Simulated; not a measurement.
Geometry optimisation, RKS PBE/6-31G.

input.yaml

```yaml
crystal:
  periodic: [false, false, false]
  atoms:
    - { symbol: C, position_ang: [1.8116, -1.1215, 0.6552] }
    - { symbol: C, position_ang: [0.494, -0.2905, 0.4839] }
    - { symbol: C, position_ang: [0.0318, 0.1493, -0.7226] }
    - { symbol: Cl, position_ang: [1.0192, -0.1584, -2.2051] }
    - { symbol: Al, position_ang: [-1.6102, 1.1749, -0.8642] }
    - { symbol: O, position_ang: [-2.5876, 1.5682, 0.6611] }
    - { symbol: H, position_ang: [1.7242, -2.0197, 0.0684] }
    - { symbol: H, position_ang: [2.6688, -0.4636, 0.2816] }
    - { symbol: H, position_ang: [1.9209, -1.3082, 1.7564] }
    - { symbol: H, position_ang: [-0.0778, -0.0666, 1.402] }
    - { symbol: H, position_ang: [-2.1319, 1.6891, -2.2513] }
    - { symbol: H, position_ang: [-3.1861, 0.7919, 0.7684] }
basis:
  gaussian: { orbitals: "6-31G" }
hamiltonian:
  xc: pbe
relax:
  f_tol: 0.02
  max_steps: 50
```

Run as:

```bash
$ dft run input.yaml --threads 1 --pin off --max-ram 2048MiB --backend cpu --events-out ev --progress --plain --runs-dir out
```

Q: Where does it end, and by what steps?

A: The run converged. Limits of this set-up: no polarisation functions. After 12 steps the energy has fallen by 0.636 eV; H12 moved furthest, 0.81 Å.

```json
{"step": "0", "energy less start (eV)": "0.0000", "largest force component (eV/Å)": "2.542", "accepted": "yes"}
{"step": "1", "energy less start (eV)": "-0.2606", "largest force component (eV/Å)": "1.034", "accepted": "yes"}
{"step": "2", "energy less start (eV)": "-0.3303", "largest force component (eV/Å)": "1.987", "accepted": "yes"}
{"step": "3", "energy less start (eV)": "-0.3978", "largest force component (eV/Å)": "2.391", "accepted": "yes"}
{"step": "4", "energy less start (eV)": "-0.5415", "largest force component (eV/Å)": "0.392", "accepted": "yes"}
{"step": "5", "energy less start (eV)": "-0.5984", "largest force component (eV/Å)": "0.530", "accepted": "yes"}
{"step": "6", "energy less start (eV)": "-0.6164", "largest force component (eV/Å)": "0.311", "accepted": "yes"}
{"step": "7", "energy less start (eV)": "-0.6211", "largest force component (eV/Å)": "0.769", "accepted": "yes"}
{"step": "8", "energy less start (eV)": "-0.6317", "largest force component (eV/Å)": "0.123", "accepted": "yes"}
{"step": "9", "energy less start (eV)": "-0.6334", "largest force component (eV/Å)": "0.091", "accepted": "yes"}
{"step": "10", "energy less start (eV)": "-0.6345", "largest force component (eV/Å)": "0.092", "accepted": "yes"}
{"step": "11", "energy less start (eV)": "-0.6358", "largest force component (eV/Å)": "0.054", "accepted": "yes"}
{"step": "12", "energy less start (eV)": "-0.6361", "largest force component (eV/Å)": "0.019", "accepted": "yes"}
```

```xyz
12
Properties=species:S:1:pos:R:3
C 1.855 -1.085 0.675
C 0.539 -0.379 0.495
C 0.023 0.122 -0.650
Cl 1.027 -0.055 -2.221
Al -1.684 1.039 -0.909
O -2.558 1.180 0.592
H 1.937 -1.949 -0.009
H 2.699 -0.413 0.427
H 1.987 -1.440 1.708
H -0.097 -0.240 1.382
H -2.238 1.601 -2.310
H -3.413 1.563 0.854
```

Whether the end is a true minimum wasn't checked by a vibrational analysis.

Run time: 93 s on 1 thread of Intel(R) Xeon(R) Platinum 8259CL CPU @ 2.50GHz (Skylake/Cascade Lake) (shared host), peak memory 0.2 GiB.
